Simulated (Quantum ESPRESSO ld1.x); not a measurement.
Charge is removed step by step from the 5f7/2 level of Md+, starting from [Rn] 5f(5/2: 6, 7/2: 7) 7s1. Calculated with ld1.x of Quantum ESPRESSO 7.5: Dirac Kohn-Sham, PW91, spin-unpolarised, spherical densities, point nucleus.

removed (e)	E - E(0) (eV)	eigenvalue (eV)	E minus straight line (eV)
0	0.000	-11.199	0.000
0.2	2.504	-13.860	-1.117
0.4	5.550	-16.614	-1.693
0.6	9.155	-19.452	-1.709
0.8	13.336	-22.368	-1.150
1	18.107	-25.357	0.000

Removing the whole electron costs 18.107 eV by Delta-SCF, against 11.199 eV from minus the eigenvalue at the starting occupation. Integrating minus the eigenvalue over the occupation (Janak's theorem) gives 18.114 eV. The mean slope of the eigenvalue, de/dn, is 14.2 eV per electron.

Time and hardware: 6 timed runs behind this needed 1.6 to 2.4 s of wall time each (median 2 s), on one thread (processor not recorded).
